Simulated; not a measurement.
The structure below was handed to an optimiser as a first guess. [H11Si5]+ (intended: bonds 11 H–Si, 4 Si–Si), torsions set: Si3-Si2-Si4-H11 = 120 deg, Si3-Si2-Si5-H14 = 180 deg.

```xyz
16

Si    -1.1271    -0.0234     2.0147
Si     0.0278    -0.0187    -0.0147
Si    -0.0354     2.2872    -0.6938
Si    -1.2352    -1.4299    -1.5042
Si     2.2219    -0.8441     0.5276
H     -0.8069     0.6531     3.2814
H     -2.3784    -0.6871     2.4089
H      0.6068     3.1260     0.3133
H      0.6532     2.3930    -1.9753
H     -1.4404     2.6699    -0.8269
H     -0.3156    -2.4139    -2.0645
H     -2.3118    -2.0885    -0.7719
H     -1.7998    -0.6013    -2.5671
H      2.1198    -2.2490     0.9219
H      3.0509    -0.7258    -0.6675
H      2.7698    -0.0474     1.6183
```
Charge +1, spin multiplicity 1.

Method: B3LYP (VWN5)/def2-TZVP, restricted as run.

After 48 energy evaluations the energy has fallen by 16.5 kcal/mol and it rearranges. Against the intended bonding: No longer counted as bonds: Si2–Si3 (2.40 → 2.72 Å). Newly counted as bonds: Si1–Si3 (3.72 → 2.32 Å), Si2–H9 (3.17 → 1.69 Å). The end point (Cs): minimum.

Final geometry:
Bonds (Å): Si1–Si2 2.353, Si1–Si3 2.322, Si1–H6 1.472, Si1–H7 1.472, Si2–Si4 2.378, Si2–Si5 2.378, Si2–H9 1.694, Si3–H8 1.474, Si3–H9 1.667, Si3–H10 1.474, Si4–H11 1.477, Si4–H12 1.477, Si4–H13 1.476, Si5–H14 1.477, Si5–H15 1.476, Si5–H16 1.477; angles (°): Si2–Si1–Si3 71.2, Si2–Si1–H6 115.9, Si2–Si1–H7 115.9, Si3–Si1–H6 114.5, Si3–Si1–H7 114.5, H6–Si1–H7 116.8, Si1–Si2–Si4 117.1, Si1–Si2–Si5 117.1, Si1–Si2–H9 89.4, Si4–Si2–Si5 123.5, Si4–Si2–H9 97.7, Si5–Si2–H9 97.7, Si1–Si3–H8 121.0, Si1–Si3–H9 91.2, Si1–Si3–H10 121.0, H8–Si3–H9 96.8, H8–Si3–H10 115.8, H9–Si3–H10 96.8, Si2–Si4–H11 104.4, Si2–Si4–H12 107.2, Si2–Si4–H13 107.8, H11–Si4–H12 112.0, H11–Si4–H13 112.5, H12–Si4–H13 112.4, Si2–Si5–H14 104.4, Si2–Si5–H15 107.8, Si2–Si5–H16 107.1, H14–Si5–H15 112.5, H14–Si5–H16 112.0, H15–Si5–H16 112.4, Si2–H9–Si3 108.2.

Bonds are judged by distance (1.2 times the sum of covalent radii, 1.32 for bridging hydrogen, 1.5 where pieces are held stiffly; atoms across a flat four-ring of two O, N, S or halogen bridges, and doubly bridged s-block atoms, are not joined).
